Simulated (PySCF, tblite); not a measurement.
Isomers of C5H13PSSi, one GFN2-xTB conformer each. Single-point energies are computed at PBE0/pcSseg-1 (PySCF, gas phase, no added dispersion term), electronic only.

```
                           SMILES  GFN2-xTB relative energy (kcal/mol)
               CS/C=C(\C)C[SiH2]P                                 48.2
                  [SiH3]CP1CCSCC1                                 33.1
                  C[SiH2]P1CCSCC1                                 32.9
       [SiH3][C@@H]1CCCC[P@@H]1=S                                  0.0
C[C@@H]1[C@H]([SiH3])C[P@@]1(C)=S                                 19.1
               CP1(=S)CC[SiH2]CC1                                  8.5
          C[Si@H]1CC[P@@H](=S)CC1                                 14.7
```

Conformers: `[CH3:1][S:2]/[CH:3]=[C:4](\[CH3:5])[CH2:6][SiH2:7][PH2:8]` with C1–S2–C3–C4 -160°, C3–C4–C6–Si7 -89°, C4–C6–Si7–P8 44°, C6–Si7–P8–H -86° and -179°; `[SiH3:1][CH2:2][P:3]1[CH2:4][CH2:5][S:6][CH2:7][CH2:8]1` with Si1–C2–P3–C4 -74°, C2–P3–C4–C5 -163°, P3–C4–C5–S6 72°, C4–C5–S6–C7 -63°, C5–S6–C7–C8 62°; `[CH3:1][SiH2:2][P:3]1[CH2:4][CH2:5][S:6][CH2:7][CH2:8]1` with C1–Si2–P3–C4 -74°, Si2–P3–C4–C5 -163°, P3–C4–C5–S6 72°, C4–C5–S6–C7 -63°, C5–S6–C7–C8 63°; `[SiH3:1][C@@H:2]1[CH2:3][CH2:4][CH2:5][CH2:6][P@@H:7]1=[S:8]` with Si1–C2–C3–C4 -64°, C2–C3–C4–C5 -68°, C3–C4–C5–C6 65°, C4–C5–C6–P7 -56°; `[CH3:1][C@@H:2]1[C@H:3]([SiH3:4])[CH2:5][P@@:6]1([CH3:7])=[S:8]` with C1–C2–C3–Si4 29°, C2–C3–C5–P6 -21°, C3–C5–P6–C7 127°, C1–C2–P6–C5 101°; `[CH3:1][P:2]1(=[S:3])[CH2:4][CH2:5][SiH2:6][CH2:7][CH2:8]1` with C1–P2–C4–C5 177°, P2–C4–C5–Si6 -63°, C4–C5–Si6–C7 52°, C5–Si6–C7–C8 -52°; `[CH3:1][Si@H:2]1[CH2:3][CH2:4][P@@H:5](=[S:6])[CH2:7][CH2:8]1` with C1–Si2–C3–C4 172°, Si2–C3–C4–P5 -62°, C3–C4–P5–S6 -59°, C4–P5–C7–C8 -70°.

Q: What does PBE0/pcSseg-1 give for the same structures?

A: 
```csv
SMILES,PBE0/pcSseg-1 E (Eh),PBE0/pcSseg-1 (kcal/mol),GFN2-xTB (kcal/mol),point group
CP1(=S)CC[SiH2]CC1,-1226.74490,0.0,8.5,Cs
C[Si@H]1CC[P@@H](=S)CC1,-1226.74375,0.7,14.7,Cs
[SiH3][C@@H]1CCCC[P@@H]1=S,-1226.72017,15.5,0.0,C1
C[SiH2]P1CCSCC1,-1226.70838,22.9,32.9,C1
C[C@@H]1[C@H]([SiH3])C[P@@]1(C)=S,-1226.70029,28.0,19.1,C1
[SiH3]CP1CCSCC1,-1226.69180,33.3,33.1,C1
CS/C=C(\C)C[SiH2]P,-1226.67292,45.2,48.2,C1
```

GFN2-xTB puts [SiH3][C@@H]1CCCC[P@@H]1=S lowest instead; measured from each level's own lowest isomer, the values differ by up to 15.5 kcal/mol ([SiH3][C@@H]1CCCC[P@@H]1=S: 0.0 against 15.5). As drawn, the highest has a C=C bond outside aromatic rings, which the lowest lacks. Neighbours under 2.5 kcal/mol apart (CP1(=S)CC[SiH2]CC1 and C[Si@H]1CC[P@@H](=S)CC1) can change places with a better method, another conformer or zero-point energy.

Q: Which frontier levels, dipoles and rotational constants go with these structures?

A: 
| SMILES | HOMO (eV, PBE0/pcSseg-1) | LUMO (eV) | dipole (D) | A, B, C (MHz) |
| --- | --- | --- | --- | --- |
| CP1(=S)CC[SiH2]CC1 | -6.41 | 0.69 | 4.22 | 1766, 897.4, 890.8 |
| C[Si@H]1CC[P@@H](=S)CC1 | -6.51 | 0.51 | 4.06 | 1898, 802.8, 780.5 |
| [SiH3][C@@H]1CCCC[P@@H]1=S | -6.46 | 0.48 | 4.97 | 1538, 1061, 755.7 |
| C[SiH2]P1CCSCC1 | -6.40 | 0.27 | 1.32 | 2622, 656.7, 581.2 |
| C[C@@H]1[C@H]([SiH3])C[P@@]1(C)=S | -6.38 | 0.42 | 4.37 | 2110, 729.7, 652.5 |
| [SiH3]CP1CCSCC1 | -6.38 | 0.52 | 1.15 | 2795, 616.2, 545.0 |
| CS/C=C(\C)C[SiH2]P | -5.77 | 0.10 | 0.83 | 1590, 744.2, 565.2 |

Q: What happens when harmonic zero-point energies from GFN2-xTB frequencies are added?

A: 
```csv
SMILES,ZPE (kcal/mol),electronic (kcal/mol),with ZPE (kcal/mol)
CP1(=S)CC[SiH2]CC1,103.7,0.0,0.0
C[Si@H]1CC[P@@H](=S)CC1,104.5,0.7,1.5
[SiH3][C@@H]1CCCC[P@@H]1=S,103.2,15.5,15.0
C[SiH2]P1CCSCC1,103.6,22.9,22.8
C[C@@H]1[C@H]([SiH3])C[P@@]1(C)=S,101.9,28.0,26.2
[SiH3]CP1CCSCC1,101.9,33.3,31.6
CS/C=C(\C)C[SiH2]P,99.5,45.2,41.0
```

The zero-point energies span 5.0 kcal/mol. The order is unchanged.

Wall times with 21 atoms in the input, where recorded: PBE0/pcSseg-1 NMR shielding in PySCF (7 runs), 1.8 to 2.8 min each. They ran on one thread of Intel Xeon at 2.5 GHz (where recorded). The times give a sense of scale. Some hosts were shared, so the times are rough.
